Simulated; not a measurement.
Reactions of `C[AsH]C[SiH3]`.

Computed with an electronic-structure code on PBE0-D4/def2-TZVP structures; ΔE is electronic, products minus reactants. CCSD(T)/CBS is the MP2 limit (def2-TZVPP, def2-QZVPP) plus CCSD(T) − MP2 in def2-TZVPP, frozen cores. This one scheme is used for every species. Functionals use def2-TZVPP. For As, Ge outer-core shells are correlated without core-valence functions, which leaves a few kJ/mol of doubt a bond. Scalar relativity is left out up to krypton. One conformer a species, not always the lowest.

| reaction | r2SCAN-D4 (kJ/mol) | ωB97X-V (kJ/mol) | CCSD(T)/CBS(def2) (kJ/mol) |
| --- | --- | --- | --- |
| `C[AsH]C[SiH3]` + `CCS` → `CCSC` + `[SiH3]C[AsH2]` | 17 | 17 | 19 |
| `C[AsH]C[SiH3]` + `[SH][AlH][SH]` → `[SiH3][S][AlH][SH]` + `C[AsH]C` | -64 | -61 | -61 |
| `C[AsH]C[SiH3]` + `C1NCS1` → `[SiH3]N1CSC1` + `C[AsH]C` | -44 | -45 | -43 |
| `C[AsH]C[SiH3]` + `N[SiH3]` → `[SiH3]N[SiH3]` + `C[AsH]C` | -53 | -55 | -54 |
| `C[AsH]C[SiH3]` + `[OH][Ge][Cl]` → `[SiH3][O][Ge][Cl]` + `C[AsH]C` | -93 | -95 | -95 |
| `C[AsH]C[SiH3]` + `C=N` → `C=NC` + `[SiH3]C[AsH2]` | 24 | 25 | 30 |
| `C[AsH]C[SiH3]` + `S[SiH2]S` → `[SiH3]S[SiH2]S` + `C[AsH]C` | -67 | -63 | -63 |
| `C[AsH]C[SiH3]` + `CO[SiH](N)O` → `CO[Si](N)(O)[SiH3]` + `C[AsH]C` | 0 | 3 | 8 |

Largest T1 diagnostic: 0.014, for `[OH][Ge][Cl]`.

Wall-clock times of runs on species here: PBE0-D4/def2-TZVP vibrational analysis (16 runs), 11 s to 3.7 min each. They ran on 2 to 4 threads of various AMD EPYC, Arm Neoverse and Intel Xeon processors (where recorded). Some shared hosts; development build.
